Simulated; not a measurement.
(1) Predict a relaxed structure of [W(PH2)(CO)5]- (C5H2O5PW⁻), charge -1, singlet, at PBE-D4/def2-SVP.

Results:

(1) 
| atom | x (Å) | y (Å) | z (Å) |
| --- | --- | --- | --- |
| W1 | 0.372 | 0.016 | 0.121 |
| P2 | -1.974 | -1.087 | -0.636 |
| H3 | -2.876 | -0.271 | 0.153 |
| H4 | -2.239 | -0.281 | -1.811 |
| C5 | 2.091 | 0.877 | 0.674 |
| O6 | 3.095 | 1.403 | 0.998 |
| C7 | -0.375 | -0.050 | 2.032 |
| O8 | -0.837 | -0.109 | 3.106 |
| C9 | 0.882 | -0.052 | -1.867 |
| O10 | 1.133 | -0.111 | -3.009 |
| C11 | -0.635 | 1.778 | -0.204 |
| O12 | -1.256 | 2.749 | -0.405 |
| C13 | 1.112 | -1.883 | 0.360 |
| O14 | 1.507 | -2.978 | 0.487 |
Point group Cs (tolerance 0.1 Å). The metal has 6 neighbours: P 2.70 Å, C 2.00 Å, C 2.05 Å, C 2.05 Å, C 2.06 Å, C 2.05 Å. This is one stationary point.

In the def2 sets W takes a core potential; there is no spin–orbit coupling.

The PBE-D4/def2-SVP relaxation behind this (14 atoms in its input) needed 20 s (wall time) on 4 threads of Arm Neoverse V1. The host was shared, so the time is rough. The program was a development build.
